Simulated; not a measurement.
Results of a calculation; reference values are marked as such.
Species: Ho+. Configuration: [Xe] 4f10 5d1 6s1 (not the ground configuration). Code: a radial shooting solver on a logarithmic mesh with Libxc functionals. Model: scalar-relativistic Kohn-Sham, SCAN, spin-polarised, spherical densities, finite nucleus; open shells are filled with parallel spins first (spin-orbit coupling, left out, can overturn this in heavy ions); meta-GGA in the generalised Kohn-Sham scheme; Fermi nuclear charge, rms radius 5.2022 fm.

Normalised radial functions P(r) = r R(r), r in bohr:

r	5p down
0.003481	0.0092
0.004717	0.0153
0.006444	0.0254
0.008734	0.0411
0.01193	0.0656
0.01617	0.0996
0.02209	0.1444
0.02994	0.1907
0.04058	0.2212
0.05543	0.2023
0.07513	0.0997
0.1026	-0.0930
0.1391	-0.2786
0.1885	-0.2944
0.2575	-0.0208
0.349	0.3627
0.4768	0.4535
0.6462	0.0414
0.8758	-0.5824
1.197	-0.9361
1.622	-0.8335
2.215	-0.4729
3.002	-0.1753
4.102	-0.0372
5.559	-0.0043
7.534	-0.0002
10.29	0.0000

5p down: eigenvalue -35.378 eV, 3 radial nodes at r = 0.0894, 0.262, 0.660 bohr, <r> = 1.48 bohr, 90 % of the charge inside 2.17 bohr.

Empty levels of this run are not shown, since the potential may be unsettled where no density lies.

The run behind this needed 0.27 s on one thread (processor not recorded).
